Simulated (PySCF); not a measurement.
C3H12GeSi.
Z-matrix (Å and degrees, GFN2-xTB geometry), rows numbered from 1:
```
C 
C   1  1.5223
Ge  2  1.9982  1  112.39
C   3  1.9841  2  107.95  1    70.14
Si  3  2.3506  2  113.17  1   -55.32
H   1  1.0895  2  110.62  3    59.75
H   1  1.0888  2  110.72  3   -60.08
H   1  1.0894  2  111.10  3   179.84
H   2  1.0915  1  109.38  3  -121.65
H   2  1.0915  1  109.68  3   121.72
H   3  1.5279  2  104.86  1  -178.29
H   4  1.0875  3  110.55  2   -67.75
H   4  1.0870  3  111.21  2   172.65
H   4  1.0871  3  111.20  2    52.27
H   5  1.4633  3  111.18  2   -56.58
H   5  1.4655  3  110.66  2    63.08
H   5  1.4631  3  111.68  2  -177.51
```

PySCF, density fitting, gas phase, GFN2-xTB geometry. The standard run uses grid level 2 after a coarse-grid start, the def2-universal JK fitting basis (with tight functions added where the orbital basis needs them), an energy threshold of 1e-9 Eh and DIIS. The changed runs have no coarse-grid stage.

Problem. Standard PBE0/pcSseg-1: E = -2487.255314 Eh, HOMO -7.881 eV, LUMO 0.447 eV, dipole 0.632 D, 11 cycles (coarse-grid cycles included). What changes at PBE0/pcSseg-1 with: level shift 0.3 Eh, start guess vsap?

Solution. E = -2487.255314 Eh (0.000 mEh), HOMO -7.881 eV (0.000), LUMO 0.447 eV (0.000), dipole 0.632 D (0.000), 14 SCF cycles. The result matches the standard run within 0.02 mEh and 0.003 eV; such settings steer the iterations and don't enter the energy expression.

The cycles:
```
cycle   1  E = -2486.6975768043  dE = -1.082e+00  |g| = 1.488e+00  |ddm| = 3.211e+00
cycle   2  E = -2487.0221309796  dE = -3.246e-01  |g| = 1.039e+00  |ddm| = 1.664e+00
cycle   3  E = -2487.2333512432  dE = -2.112e-01  |g| = 2.744e-01  |ddm| = 4.734e-01
cycle   4  E = -2487.2538093188  dE = -2.046e-02  |g| = 8.051e-02  |ddm| = 1.923e-01
cycle   5  E = -2487.2552032620  dE = -1.394e-03  |g| = 1.432e-02  |ddm| = 8.470e-02
cycle   6  E = -2487.2552946817  dE = -9.142e-05  |g| = 5.262e-03  |ddm| = 3.341e-02
cycle   7  E = -2487.2553103978  dE = -1.572e-05  |g| = 1.800e-03  |ddm| = 1.429e-02
cycle   8  E = -2487.2553131577  dE = -2.760e-06  |g| = 9.063e-04  |ddm| = 6.757e-03
cycle   9  E = -2487.2553137406  dE = -5.830e-07  |g| = 3.470e-04  |ddm| = 3.034e-03
cycle  10  E = -2487.2553138534  dE = -1.127e-07  |g| = 1.618e-04  |ddm| = 1.357e-03
cycle  11  E = -2487.2553138781  dE = -2.480e-08  |g| = 7.169e-05  |ddm| = 6.274e-04
cycle  12  E = -2487.2553138833  dE = -5.151e-09  |g| = 3.274e-05  |ddm| = 2.871e-04
cycle  13  E = -2487.2553138844  dE = -1.065e-09  |g| = 1.550e-05  |ddm| = 1.277e-04
cycle  14  E = -2487.2553138846  dE = -2.392e-10  |g| = 7.065e-06  |ddm| = 5.965e-05
```

Problem. What changes at PBE0/pcSseg-1 with: energy threshold 1e-08 Eh?

Solution. E = -2487.255314 Eh (0.000 mEh), HOMO -7.881 eV (0.000), LUMO 0.447 eV (0.000), dipole 0.632 D (0.000), 9 SCF cycles. The result matches the standard run within 0.02 mEh and 0.003 eV; such settings steer the iterations and don't enter the energy expression.

The cycles:
```
cycle   1  E = -2487.1726129296  dE = -6.801e-01  |g| = 9.236e-01  |ddm| = 3.559e+00
cycle   2  E = -2487.1297799575  dE =  4.283e-02  |g| = 9.755e-01  |ddm| = 1.026e+00
cycle   3  E = -2487.2533940177  dE = -1.236e-01  |g| = 9.223e-02  |ddm| = 6.743e-01
cycle   4  E = -2487.2551416304  dE = -1.748e-03  |g| = 2.567e-02  |ddm| = 1.024e-01
cycle   5  E = -2487.2553072716  dE = -1.656e-04  |g| = 5.318e-03  |ddm| = 2.597e-02
cycle   6  E = -2487.2553133554  dE = -6.084e-06  |g| = 1.289e-03  |ddm| = 6.432e-03
cycle   7  E = -2487.2553138565  dE = -5.012e-07  |g| = 3.332e-04  |ddm| = 1.869e-03
cycle   8  E = -2487.2553138824  dE = -2.584e-08  |g| = 9.109e-05  |ddm| = 3.605e-04
cycle   9  E = -2487.2553138847  dE = -2.267e-09  |g| = 9.622e-06  |ddm| = 1.053e-04
```

Wall-clock times with 17 atoms in the input: TDDFT PBE0/pcSseg-1, 21 s; PBE0/pcSseg-1 NMR shielding (2 runs), 25 to 33 s each. They ran on one thread of Arm Neoverse V1. This isn't a like-for-like benchmark. The hosts were shared with other jobs.
